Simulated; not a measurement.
Ionisation ladder of antimony, from Sb XV to Sb XXV. Each ion is in the ground configuration listed by NIST, and IE = E(next ion) - E(this ion). Calculated with a radial shooting solver on a logarithmic mesh with Libxc functionals: Dirac Kohn-Sham, PBE, spin-unpolarised, spherical densities, point nucleus; open shells fill j = l - 1/2 first.

species       configuration  E (hartree)  IE, Delta-SCF (eV)  <r> HOMO (bohr)  IE, NIST (eV)       kind  error (eV)
Sb XV              [Kr] 4d1  -6414.73452              319.01            0.819            317     theory        +2.0
Sb XVI                 [Kr]  -6403.01100              420.84            0.768            420     theory        +0.8
Sb XVII   [Ar] 3d10 4s2 4p5  -6387.54541              450.37            0.759            447     theory        +3.4
Sb XVIII  [Ar] 3d10 4s2 4p4  -6370.99469              480.29            0.750            479     theory        +1.3
Sb XIX    [Ar] 3d10 4s2 4p3  -6353.34445              510.56            0.741            510     theory        +0.6
Sb XX     [Ar] 3d10 4s2 4p2  -6334.58182              554.06            0.716            552     theory        +2.1
Sb XXI    [Ar] 3d10 4s2 4p1  -6314.22050              585.65            0.708            584     theory        +1.7
Sb XXII       [Ar] 3d10 4s2  -6292.69825              663.54            0.691            657     theory        +6.5
Sb XXIII      [Ar] 3d10 4s1  -6268.31371              696.34            0.685          693.3  semi-emp.        +3.1
Sb XXIV           [Ar] 3d10  -6242.72375              1214.9            0.297           1214     theory        +0.9
Sb XXV             [Ar] 3d9  -6198.07741              1289.3            0.293           1285     theory        +4.3

Reference values: NIST Atomic Spectra Database (exp. = measured, semi-emp. = semi-empirical, theory = theoretical value adopted there). The ionisation energy per charge of the ion left behind rises most, in proportion, at Sb XXIV ([Ar] 3d10), from 30.276 to 50.620 eV. Spin polarisation and multiplet splitting are left out, so open shells lie too high by an amount that depends on their filling.

Beside tabulated values, note that spin-unpolarised runs miss the spin-polarisation part of the exchange energy of open shells.

Time and hardware: 12 timed runs behind this took 0.09 to 4.1 s of wall time each (median 0.11 s), on one thread (processor not recorded).
